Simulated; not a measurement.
## Ligand exchange: C3H10AlN + C4H10O → C3H9AlO + C4H11N

Species: C3H10AlN `C[CH](C)[AlH][NH2]`, singlet; C4H10O `CC(C)CO`, singlet; C3H9AlO `C[CH](C)[AlH][OH]`, singlet; C4H11N (isobutylamine) `CC(C)CN`, singlet. The partners trade NH2 for OH: Al–NH2 and C–OH bonds give way to Al–OH and C–NH2.

Shapes, held fixed at every level: PBE0-D4/def2-TZVP. Flexible molecules stand in one conformer, not always the lowest. Programs: an electronic-structure code. Electronic energies: no zero-point or thermal term.

```csv
level,kind,ΔE (kJ/mol),less CCSD(T)/CBS estimate
HF/def2-TZVPP,Hartree–Fock,-52.4,+1.8
r2SCAN-D4/def2-TZVPP,meta-GGA,-51.3,+2.9
B3LYP-D4/def2-TZVPP,global hybrid,-51.9,+2.3
PBE0-D4/def2-TZVPP,global hybrid,-51.5,+2.7
B2PLYP/def2-TZVPP,double hybrid,-53.9,+0.3
CCSD(T)/def2-TZVPP,coupled cluster or CI,-53.5,+0.7
CCSD(T)/CBS estimate,coupled cluster or CI,-54.2,0.0
```

The highest level, CCSD(T)/CBS estimate, gives ΔE = -54.2 kJ/mol; the levels span -54.2 to -51.3. The column of differences is taken from that level and isn't an error. No measured value is set beside it here. The CBS estimate extrapolates MP2 from def2-TZVPP and def2-QZVPP and adds CCSD(T) − MP2 in the triple-zeta set, cores frozen.

Timing: 23 of the runs behind this (inputs of 14 to 16 atoms) took 2.6 s to 16 min of wall time each (median 7 s), on 2 to 4 threads of various AMD EPYC and Intel Xeon processors (where recorded), plus one NVIDIA H100 GPU for 6 of the runs. Some hosts and some GPUs were shared, and the program was a development build.
